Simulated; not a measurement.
Program: an electronic-structure code. Geometries: PBE0-D4/def2-TZVP. ΔE: electronic, gas phase. CCSD(T)/CBS adds triple-zeta CCSD(T) − MP2 to the extrapolated MP2 energy (def2 sets, frozen cores). This one scheme is used for every species. Functionals use def2-TZVPP. Each species was taken in one conformer, which may not be the lowest.

`C[SiH2]CCF` + NH₃ → `N[SiH2]CCF` + CH₄  (ligand exchange at the Si–C bond)

```csv
level,ΔE (kJ/mol)
ωB97M-V,-52.2
PBE0,-50.9
SCS-MP2/def2-QZVPP,-56.3
HF/CBS(def2),-64.6
```

Task: What does CCSD(T)/CBS give? (Estimate.)

Result: The calculation gave: -52.1 kJ/mol. The listed levels differ from it by -0.1, 1.2, -4.2, -12.5 kJ/mol.

Largest T1 diagnostic among the species: 0.010.

In def2-TZVPP, CCSD(T) changes the Hartree–Fock value by +12.3 kJ/mol (the triples alone add +1.5 kJ/mol) and MP2 changes it by +9.9 kJ/mol.

CCSD(T)/CBS has its own doubt, a few kJ/mol and more with outer-core shells, so smaller differences from it don't rank the levels.

Wall times of runs on species here: CCSD(T)/def2-TZVPP single point (4 runs), 0.55 s to 4.8 min each. They ran on 2 to 4 threads of various AMD EPYC and Arm Neoverse processors (where recorded). Some shared hosts; development build.
